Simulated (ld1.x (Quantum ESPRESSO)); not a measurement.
No (Z = 102): ultrasoft pseudisation with LDA (PZ), fully relativistic reference atom.

```json
{
  "Element": "No",
  "Generator": "ld1.x (Quantum ESPRESSO) 7.5",
  "Type": "ultrasoft",
  "Functional": "LDA (PZ)",
  "Relativity": "fully relativistic",
  "Frozen core": "[Xe] 4f14 5d10",
  "Valence charge": "24",
  "Reference configuration": "5f14 6s2 6p6 6d0 7s2 7p0",
  "Partial waves": "6s (bound): rcut 1.75, rcutus 2.10 bohr; 7s (bound): rcut 1.75, rcutus 2.10 bohr; 6p (bound): rcut 2.05, rcutus 2.15 bohr; 7p (bound, empty): rcut 2.05, rcutus 2.15 bohr; 6d (bound, empty): rcut 2.95, rcutus 3.40 bohr; 6d channel at 0.4 Ry: rcut 2.95, rcutus 3.40 bohr; 5f (bound): rcut 1.10, rcutus 1.25 bohr; 5f channel at 1.15 Ry: rcut 1.10, rcutus 1.25 bohr",
  "Local potential": "all-electron potential smoothed inside 2.85 bohr (lloc = -1)",
  "Core correction": "a·sin(br)/r model core inside 0.60 bohr",
  "Augmentation charge": "PSQ, radius 1.25 bohr"
}
```

Open shells are filled in proportion to 2j + 1 (rel_dist='average').

Results:

| Item | Value |
| --- | --- |
| Configuration tests | test run stopped at test 1 of 7 (negative rho) |
| Lowest eigenvalue of the overlap operator | 0.09 (p1/2 channel) |
| Density cutoff estimated by the generator | 444 Ry |

A Bessel basis up to 400 Ry misses an occupied level by 0.04 Ry, so cutoffs and ghosts were not judged.

Generation and tests took about 4.5 s on one core of a shared server CPU.
